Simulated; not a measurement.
Species: Sc2+. Configuration: [Ne] 3s2 3p5 3d1 4s1 (not the ground configuration). Calculated with a radial shooting solver on a logarithmic mesh with Libxc functionals: scalar-relativistic Kohn-Sham, PW91, spin-unpolarised, spherical densities, point nucleus.

Normalised radial functions P(r) = r R(r), r in bohr:

```
   r/bohr * 2s, o 3s (the largest magnitude, 1.77, reaches the edge; | marks zero, & curves that meet)
 0.003535                             |o *
 0.004603                             |o  *
 0.005994                             | o  *
 0.007805                             | o   *
  0.01016                             |  o   *
  0.01313                             |  o    *
  0.01709                             |   o     *
  0.02226                             |   o       *
  0.02898                             |    o       *
  0.03774                             |    o       *
  0.04875                             |   o       *
  0.06348                             |  o      *
  0.08266                             | o  *
   0.1076                          * o|
   0.1402                  *     o    |
   0.1825         *           o       |
   0.2357   *                o        |
    0.307  *                   o      |
   0.3997      *                    o |
   0.5205              *              |     o
   0.6777                     *       |            o
   0.8825                          *  |                o
     1.14                            *|              o
    1.484                             *         o
    1.933                             *    o
    2.517                             * o
    3.277                             &
    4.267                             &
    5.512                             &
    7.178                             &
    9.346                             &
```

2s: eigenvalue -500.01 eV, 1 radial node at r = 0.0989 bohr, <r> = 0.343 bohr, 90 % of the charge inside 0.534 bohr. 3s: eigenvalue -77.932 eV, 2 radial nodes at r = 0.0960, 0.423 bohr, <r> = 1.05 bohr, 90 % of the charge inside 1.57 bohr.

Cost: the run behind this took 0.11 s of wall time on one thread of Arm Neoverse N1. The host was shared with other jobs, which can slow a run.
